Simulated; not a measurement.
# A basis-limit estimate, worked out

The pair of CH2O (SMILES C=O, atoms 1–4) and SiH3F (SMILES [SiH3]F, atoms 5–9), both closed shells, in one local arrangement (a lower one may exist), relaxed at PBE0-D4/def2-TZVP:

```json
{"atom": "C1", "x (Å)": "-0.1044", "y (Å)": "-0.2561", "z (Å)": "-2.0345"}
{"atom": "O2", "x (Å)": "0.2160", "y (Å)": "0.6843", "z (Å)": "-1.3644"}
{"atom": "H3", "x (Å)": "-0.0967", "y (Å)": "-0.2059", "z (Å)": "-3.1407"}
{"atom": "H4", "x (Å)": "-0.4207", "y (Å)": "-1.2122", "z (Å)": "-1.5797"}
{"atom": "Si5", "x (Å)": "0.0968", "y (Å)": "0.2431", "z (Å)": "1.6229"}
{"atom": "F6", "x (Å)": "-0.3842", "y (Å)": "-1.1150", "z (Å)": "0.9105"}
{"atom": "H7", "x (Å)": "0.0264", "y (Å)": "-0.0140", "z (Å)": "3.0846"}
{"atom": "H8", "x (Å)": "-0.8267", "y (Å)": "1.3410", "z (Å)": "1.2655"}
{"atom": "H9", "x (Å)": "1.4936", "y (Å)": "0.5346", "z (Å)": "1.2359"}
```

Both fragments are computed in the basis of the whole pair.

Basis: def2-TZVPPD and def2-QZVPPD; cores frozen in the correlated methods.

Energies in eV:

| quantity | pair | first fragment | second fragment |
| --- | --- | --- | --- |
| Hartree–Fock, triple zeta (X = 3) | -13718.70603 | -3099.87269 | -10618.75964 |
| Hartree–Fock, quadruple zeta (X = 4) | -13719.21841 | -3100.00582 | -10619.13821 |
| MP2 correlation, X = 3 | -21.31645 | -10.75650 | -10.49656 |
| MP2 correlation, X = 4 | -22.94719 | -11.50291 | -11.37091 |
| CCSD(T) correlation, X = 3 | -22.93990 | -11.48848 | -11.38237 |

Q: Work out the interaction energy at the basis limit: extrapolate Hartree–Fock as E(X) = E∞ + A exp(−7.88 √X) and the MP2 correlation as E(X) = E∞ + B X^−2.97 (the exponents that Neese and Valeev fitted for def2-TZVPP and QZVPP, reused here for the diffuse sets), then add CCSD(T) − MP2 in triple zeta.

A: Each step is linear, so take the differences first (pair − first fragment − second fragment): Hartree–Fock -0.07370 (X = 3) and -0.07438 (X = 4); MP2 correlation -0.06339 and -0.07337; CCSD(T) correlation -0.06905.
Two points give E∞ = E(4) + w [E(4) − E(3)], with w = 1/(exp(7.88 (2 − √3)) − 1) = 0.1377 for Hartree–Fock and w = 1/((4/3)^2.97 − 1) = 0.7407 for the correlation.
Hartree–Fock: -0.07438 + 0.1377 × (-0.00068) = -0.0745 eV.
MP2 correlation: -0.07337 + 0.7407 × (-0.00998) = -0.0808 eV.
CCSD(T) − MP2: -0.06905 − (-0.06339) = -0.0057 eV.
Sum: -0.0745 + (-0.0808) + (-0.0057) = -0.1610 eV, or -3.71 kcal/mol. Plain CCSD(T) in triple zeta gives -0.1427 eV, so the larger basis shifts the result by -0.0183 eV.

The T1 diagnostic stays at or below 0.017.

For scale, one of the runs: CCSD(T)/def2-TZVPPD, 250 basis functions, launched by `dft run in.yaml --threads 4 --pin off --events-out ev --progress --plain --max-ram 9574MiB`. Hardware: 4 CPU threads of an Arm Neoverse V2, shared host. Wall time 110 s; peak host memory 5.3 GiB.
